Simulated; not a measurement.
Values are calculated unless marked as measured or tabulated.
Species: the thorium ion Th42+. Configuration: [Kr] 4d10 4f2. Level of theory: scalar-relativistic Kohn-Sham, exchange-only LDA, spin-polarised, spherical densities, point nucleus; open shells are filled with parallel spins first (spin-orbit coupling, left out, can overturn this in heavy ions) (a radial shooting solver on a logarithmic mesh with Libxc functionals).

Radial electron density D(r) = 4 pi r^2 rho(r):

r (bohr),D(r) (e/bohr),spin D(r)
0.001452,31.97,-0.000205
0.001845,42.69,-0.000270
0.002346,55.90,-0.000348
0.002982,71.39,-0.000436
0.003791,88.37,-0.000529
0.004819,105.2,-0.000618
0.006127,119.3,-0.000701
0.007788,127.7,-0.000793
0.009901,128.4,-0.000951
0.01259,122.2,-0.00130
0.016,114.8,-0.00203
0.02034,115.6,-0.00324
0.02607,132.4,-0.00469
0.03314,158.8,-0.00488
0.04212,175.6,-0.0000972
0.05355,166.5,0.0209
0.06808,144.4,0.0957
0.08654,143.0,0.338
0.11,161.7,1.00
0.1399,151.1,2.44
0.1778,101.2,4.71
0.226,74.96,6.93
0.2873,85.23,7.36
0.3653,71.17,5.23
0.4643,30.71,2.27
0.5903,6.095,0.534
0.7504,0.4853,0.0573
0.954,0.01284,0.00226

D(r) has 4 maxima, at r = 0.00892, 0.0438, 0.118, 0.301 bohr, and minima at 0.0179, 0.0774, 0.226 bohr, inside which lie 1.85, 10.92, 29.39 electrons.

The calculation behind this needed 0.23 s (wall time) on one thread (processor not recorded).
